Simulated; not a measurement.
Reactions of `[F][GeH2][O][GeH3]`.

Gas-phase electronic energies from the program, PBE0-D4/def2-TZVP geometries. CBS: MP2 limit from def2 TZ/QZ plus the TZ coupled-cluster correction, frozen cores. This one scheme is used for every species, atoms too. DFT in def2-TZVPP. B3LYP here is the variant with VWN-RPA as its local correlation; programs differ in this. No spin–orbit coupling; open shells (•) take unrestricted orbitals. Spin–orbit coupling would lower the free atoms: a little for F, O; clearly for Ge. Bonds to Ge, Se are less sure, by a few kJ/mol each and by 10 to 20 or more in all where they break to atoms, as the def2 sets lack core-valence functions. Scalar relativity is left out up to krypton. Each species was taken in one conformer, which may not be the lowest.

```csv
reaction,CCSD(T)/CBS(def2) (kJ/mol)
`[F][GeH2][O][GeH3]` + `OC(F)(F)F` → `[F][GeH2][O]C(F)(F)F` + `[OH][GeH3]`,?
`[F][GeH2][O][GeH3]` + `N=CBO` → `OB/C=[N]/[GeH3]` + `[OH][GeH2][F]`,48
`[F][GeH2][O][GeH3]` + `O[SiH](F)F` → `F[SiH](F)[O][GeH3]` + `[OH][GeH2][F]`,-7
`[F][GeH2][O][GeH3]` → F• + 2 Ge• + 5 H• + O•,2760
`[F][GeH2][O][GeH3]` + `[NH2][GeH3]` → `[F][GeH2][NH][GeH3]` + `[OH][GeH3]`,?
`[F][GeH2][O][GeH3]` → `[F][GeH]` + `[OH][GeH3]`,171
`[F][GeH2][O][GeH3]` → F• + `[GeH2][O][GeH3]`•,571
`[F][GeH2][O][GeH3]` + `FCCCl` → `FC[CH](Cl)[GeH3]` + `[OH][GeH2][F]`,52
`[F][GeH2][O][GeH3]` + H₂Se → `[GeH3][SeH]` + `[OH][GeH2][F]`,?
`[F][GeH2][O][GeH3]` + `[SiH3]S` → `[F][GeH2][SiH2]S` + `[OH][GeH3]`,47
```

(1) Fill in the missing values. (Best estimate.)

Largest T1 diagnostic: 0.014, for `[F][GeH]`.

Answers

(1) The calculation gave: `[F][GeH2][O][GeH3]` + `OC(F)(F)F` → `[F][GeH2][O]C(F)(F)F` + `[OH][GeH3]`: +15.8 kJ/mol; `[F][GeH2][O][GeH3]` + `[NH2][GeH3]` → `[F][GeH2][NH][GeH3]` + `[OH][GeH3]`: +19.9 kJ/mol; `[F][GeH2][O][GeH3]` + H₂Se → `[GeH3][SeH]` + `[OH][GeH2][F]`: -22.7 kJ/mol.

Wall-clock times of runs on species here (3 to 11 atoms): PBE0-D4/def2-TZVPP single point (19 runs), 0.4 to 9 s each on 2 to 4 threads; PBE0-D4/def2-TZVP vibrational analysis (13 runs), 4.5 s to 3.6 min each on 2 to 4 threads, plus one NVIDIA H100 GPU for one of the runs. They ran on various AMD EPYC, Arm Neoverse and Intel Xeon processors (where recorded). Some hosts and some GPUs were shared with other jobs. The program was a development build.
